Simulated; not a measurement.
`CB(C)N[SiH3]` + `CO[SiH](F)[SeH]` → `CO[SiH](F)[Se]C` + `CBN[SiH3]`  (substitution at a C–B bond)

Computed with an electronic-structure code on PBE0-D4/def2-TZVP structures; ΔE is electronic, products minus reactants. CBS: MP2 limit from def2 TZ/QZ plus the TZ coupled-cluster correction, frozen cores. Functionals use def2-TZVPP. For Se outer-core shells are correlated without core-valence functions, which leaves a few kJ/mol of doubt a bond. Scalar relativity is left out up to krypton. Each species was taken in one conformer, which may not be the lowest.

`CB(C)N[SiH3]`:

```xyz
15

C    -1.021    0.389    1.835
B    -0.267   -0.028    0.516
C     0.076   -1.545    0.247
N     0.098    0.957   -0.432
Si    0.937    0.722   -1.937
H    -1.912   -0.228    1.993
H    -1.327    1.438    1.867
H    -0.379    0.205    2.704
H     0.488   -2.021    1.142
H     0.769   -1.731   -0.578
H    -0.849   -2.089    0.019
H    -0.165    1.909   -0.218
H     1.066    2.056   -2.579
H     2.294    0.151   -1.730
H     0.192   -0.185   -2.848
```

`CO[SiH](F)[SeH]`:

Z-matrix (Å, degrees):
```
C
O 1 1.412
H 1 1.094 2 111.3
H 1 1.094 2 111.1 3 121.4
H 1 1.090 2 107.8 3 -119.6
Si 2 1.621 1 126.2 3 -51.4
Se 6 2.264 2 112.7 1 55.0
F 6 1.586 2 104.4 1 176.0
H 6 1.479 2 113.4 1 -65.9
H 7 1.470 6 91.9 2 51.8
```

`CO[SiH](F)[Se]C`:

Z-matrix (Å, degrees):
```
C
O 1 1.412
H 1 1.090 2 107.9
H 1 1.094 2 111.4 3 119.5
H 1 1.095 2 111.1 3 -119.1
Si 2 1.622 1 126.0 3 -175.0
Se 6 2.252 2 109.9 1 61.2
F 6 1.589 2 105.4 1 -177.5
H 6 1.484 2 113.5 1 -61.4
C 7 1.960 6 95.9 2 -163.2
H 10 1.087 7 110.1 6 -79.0
H 10 1.089 7 110.2 6 43.3
H 10 1.088 7 106.4 6 161.9
```

`CBN[SiH3]`:

```xyz
12

C    -0.963    0.559   -1.252
B     0.306   -0.351   -1.115
N     0.897   -0.640    0.128
Si    0.379   -0.084    1.698
H    -0.738    1.414   -1.899
H    -1.370    0.950   -0.314
H    -1.763    0.011   -1.760
H     0.811   -0.830   -2.096
H     1.712   -1.234    0.117
H     0.416    1.398    1.791
H     1.317   -0.660    2.696
H    -1.002   -0.535    2.008
```

```json
{"species": "`CB(C)N[SiH3]`", "B2PLYP energy (Eh)": "-451.20357"}
{"species": "`CO[SiH](F)[SeH]`", "B2PLYP energy (Eh)": "-2906.82966"}
{"species": "`CO[SiH](F)[Se]C`", "B2PLYP energy (Eh)": "-2946.11636"}
{"species": "`CBN[SiH3]`", "B2PLYP energy (Eh)": "-411.89805"}
```

Q: Work out ΔE.

A: ΔE = (-2946.11636) + (-411.89805) − (-451.20357) − (-2906.82966) = 0.01882 Eh = +49.4 kJ/mol. CCSD(T)/CBS gives +51.3 kJ/mol.

Largest T1 diagnostic among the species: 0.012.

Wall-clock times of runs on species here (10 to 15 atoms): PBE0-D4/def2-TZVPP single point (4 runs), 2.4 to 3.9 s each on 2 to 4 threads, plus one NVIDIA H100 GPU for one of the runs; PBE0-D4/def2-TZVP relaxation (4 runs), 38 s to 1.7 min each on 2 to 4 threads, plus one NVIDIA H100 GPU for one of the runs; PBE0-D4/def2-TZVP vibrational analysis (3 runs), 2 to 4.8 min each on 2 to 4 threads; CCSD(T)/def2-TZVPP single point (4 runs), 12 s to 10 min each on 2 to 4 threads, plus one NVIDIA H100 GPU for one of the runs. They ran on various AMD EPYC, Arm Neoverse and Intel Xeon processors (where recorded). Some hosts and some GPUs were shared, and the program was a development build.
